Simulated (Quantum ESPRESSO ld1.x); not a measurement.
The numbers below are computed, except where a source is named.
Question: Fm2+, configuration [Rn] 5f12. Code: ld1.x of Quantum ESPRESSO 7.5. Model: scalar-relativistic Kohn-Sham, LDA (Slater exchange, Gunnarsson-Lundqvist correlation), spin-unpolarised, spherical densities, point nucleus. Some entries of the table are withheld. Estimate them.

orbital  occ.  eigenvalue (hartree)  <r> (bohr)  <1/r> (bohr^-1)
1s          2            -5251.6659     0.01197            144.9
2s          2            -1015.2030     0.05023            34.14
2p          6             -814.1585     0.04812            26.91
3s          2             -263.2939      0.1300            12.45
3p          6             -208.6242      0.1364            10.45
3d         10             -167.6267      0.1247              (1)
4s          2              -70.5571      0.2792            5.453
4p          6              -52.7899      0.3050            4.663
4d         10              -37.1831      0.3151            4.207
4f         14              -21.3860      0.3047            3.869
5s          2              -16.6349      0.5656            2.528
5p          6              -10.9230         (2)            2.139
5d         10               -5.5743      0.7434            1.795
6s          2               -2.7808       1.249            1.064
6p          6               -1.4821       1.595           0.8092
5f         12               -0.7470       1.108            1.215

Answer: 
(1) 3d <1/r> (bohr^-1): 9.592
(2) 5p <r> (bohr): 0.6431

Cost: the calculation behind this took 0.75 s of wall time on one thread (processor not recorded).
